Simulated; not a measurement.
Gas-phase electronic energies from the program, PBE0-D4/def2-TZVP geometries. CCSD(T)/CBS adds triple-zeta CCSD(T) − MP2 to the extrapolated MP2 energy (def2 sets, frozen cores). This one scheme is used for every species. Functionals use def2-TZVPP. B3LYP here is the variant with VWN-RPA as its local correlation; programs differ in this. For Ge outer-core shells are correlated without core-valence functions, which leaves a few kJ/mol of doubt a bond. Scalar relativity is left out up to krypton. Each species was taken in one conformer, which may not be the lowest.

Consider the ligand exchange at a Ge–N bond: `[NH2][Ge][OH]` + CH₃OH → `C[O][Ge][OH]` + NH₃.

Question: Is it downhill or uphill in electronic energy at CCSD(T)/CBS, and by how much? (Estimate.)

Answer: the program gave: Downhill: ΔE = -0.36 eV.

Question: What do these levels give: r2SCAN-D4, PBE0-D4, B3LYP-D4, ωB97M-V, PBE, r2SCAN, PBE0, B3LYP, MP2/def2-TZVPP, CCSD(T)/def2-TZVPP, HF/def2-QZVPP, CCSD/CBS(def2)? (An estimate is asked.)

Answer: the program gave: r2SCAN-D4 -0.39, PBE0-D4 -0.33, B3LYP-D4 -0.39, ωB97M-V -0.36, PBE -0.36, r2SCAN -0.38, PBE0 -0.31, B3LYP -0.36, MP2/def2-TZVPP -0.38, CCSD(T)/def2-TZVPP -0.37, HF/def2-QZVPP -0.30, CCSD/CBS(def2) -0.34 eV.

Largest T1 diagnostic among the species: 0.015.

The D4 term adds −0.03 eV with B3LYP and −0.02 eV with PBE0; it sums over pairs of atoms, weighted by their polarisabilities, and B3LYP, whose exchange is more repulsive, gets the larger term. From PBE to PBE0 (25 % exact exchange), in def2-TZVPP and without D4, ΔE moves by +0.04 eV. In def2-TZVPP, CCSD(T) changes the Hartree–Fock value by −0.08 eV (the triples alone add −0.02 eV) and MP2 changes it by −0.09 eV.

Wall times of runs on species here (4 to 8 atoms): PBE0-D4/def2-TZVPP single point (4 runs), 0.46 to 3.2 s each; PBE0-D4/def2-TZVP vibrational analysis (3 runs), 7.5 to 29 s each. They ran on 2 to 4 threads of AMD EPYC 7R13 or Arm Neoverse V1 (where recorded). Some hosts were shared, so the times are rough. The program was a development build.
